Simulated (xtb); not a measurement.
C$_{5}$H$_{14}$O$_{2}$Si, charge -1, doublet, at the geometry of the source list (a state made from the parent by changing its charge; the spin is typed, not shown lowest); GFN2-xTB run with xtb.

Starting point, a job that works:

xtb was given this input:
```
$ xtb mol.xyz --gfn 2 --chrg -1 --uhf 1 --json

# file mol.xyz
22

Si     0.11410000    -1.27110000     0.50470000
C     -0.59030000    -2.58580000    -0.65970000
O     -0.95820000    -0.16870000     1.03870000
C     -1.83750000     0.67410000     0.34030000
C     -2.57130000     1.56900000     1.32830000
O      1.31760000    -0.64410000    -0.39320000
C      2.16800000     0.42670000    -0.07950000
C      2.77500000     0.98860000    -1.35690000
H      0.54220000    -1.74380000     1.81620000
H     -1.03660000    -2.14790000    -1.54910000
H     -1.35960000    -3.15830000    -0.15160000
H      0.17610000    -3.27950000    -0.98620000
H     -1.27550000     1.28440000    -0.37840000
H     -2.55630000     0.06520000    -0.22170000
H     -3.13070000     0.95880000     2.03200000
H     -3.25690000     2.22570000     0.79980000
H     -1.85810000     2.17080000     1.88540000
H      1.61060000     1.20570000     0.45480000
H      2.95980000     0.06340000     0.58700000
H      1.99550000     1.39580000    -1.99650000
H      3.48620000     1.77480000    -1.11720000
H      3.28590000     0.19600000    -1.89740000
```

It converges to -27.81427 Eh.

Edit:
```diff
-$ xtb mol.xyz --gfn 2 --chrg -1 --uhf 1 --json
+$ xtb mol.xyz --gfn 2 --chrg -1 --uhf 2 --json
```

Problem. What does the program do after this edit?

Solution. --uhf was given the multiplicity, not the number of unpaired electrons. The program accepts it and gives the same energy as the correct input, -27.81427 Eh, so here the slip does no harm.

Edit:
```diff
-$ xtb mol.xyz --gfn 2 --chrg -1 --uhf 1 --json
+$ xtb mol.xyz --gfn 2 --chrg 0 --uhf 1 --json
```

Problem. What happens when this is run?

Solution. The charge was typed as 0. The run ends without an error, but with the wrong result: -27.79666 Eh against -27.81427 Eh for the correct input (11.05 kcal/mol). Signs: gap 7.18 eV in place of 0.73 eV; gradient norm 0.001 Eh/bohr in place of 0.119 Eh/bohr.

Edit:
```diff
-Si     0.11410000    -1.27110000     0.50470000
-C     -0.59030000    -2.58580000    -0.65970000
-O     -0.95820000    -0.16870000     1.03870000
-C     -1.83750000     0.67410000     0.34030000
-C     -2.57130000     1.56900000     1.32830000
-O      1.31760000    -0.64410000    -0.39320000
-C      2.16800000     0.42670000    -0.07950000
-C      2.77500000     0.98860000    -1.35690000
-H      0.54220000    -1.74380000     1.81620000
-H     -1.03660000    -2.14790000    -1.54910000
-H     -1.35960000    -3.15830000    -0.15160000
-H      0.17610000    -3.27950000    -0.98620000
-H     -1.27550000     1.28440000    -0.37840000
-H     -2.55630000     0.06520000    -0.22170000
-H     -3.13070000     0.95880000     2.03200000
-H     -3.25690000     2.22570000     0.79980000
-H     -1.85810000     2.17080000     1.88540000
-H      1.61060000     1.20570000     0.45480000
-H      2.95980000     0.06340000     0.58700000
-H      1.99550000     1.39580000    -1.99650000
-H      3.48620000     1.77480000    -1.11720000
-H      3.28590000     0.19600000    -1.89740000
+Si    0.21561775   -2.40203088    0.95374478
+C    -1.11550533   -4.88645381   -1.24665232
+O    -1.81073557   -0.31879680    1.96285853
+C    -3.47237175    1.27386438    0.64307380
+C    -4.85905278    2.96498029    2.51012321
+O     2.48990314   -1.21717260   -0.74304031
+C     4.09692624    0.80634614   -0.15023323
+C     5.24399000    1.86818325   -2.56416938
+H     1.02460950   -3.29530442    3.43212059
+H    -1.95889010   -4.05894274   -2.92737474
+H    -2.56927164   -5.96832202   -0.28648248
+H     0.33278077   -6.19735683   -1.86364790
+H    -2.41034567    2.42716423   -0.71507237
+H    -4.83070689    0.12321014   -0.41895228
+H    -5.91616558    1.81186941    3.83992349
+H    -6.15464902    4.20596344    1.51140295
+H    -3.51130011    4.10221747    3.56288964
+H     3.04359290    2.27844279    0.85944744
+H     5.59321138    0.11980864    1.10926924
+H     3.77094848    2.63767972   -3.77283821
+H     6.58796322    3.35388593   -2.11120203
+H     6.20945107    0.37038632   -3.58556635
```

Problem. What happens when this is run?

Solution. Coordinates in bohr were typed where the program reads ångström. The run ends without an error, but with the wrong result: -25.24629 Eh against -27.81427 Eh for the correct input (2.57 Eh). Signs: gap 0.04 eV in place of 0.73 eV; gradient norm 0.211 Eh/bohr in place of 0.119 Eh/bohr.

Edit:
```diff
 # file mol.xyz
-22
+23
```

Problem. What does the program do after this edit?

Solution. The first line of the XYZ file counts one atom too many. The program stops before any SCF cycle: `-1- Error: Atom number missmatch in xyz file`.
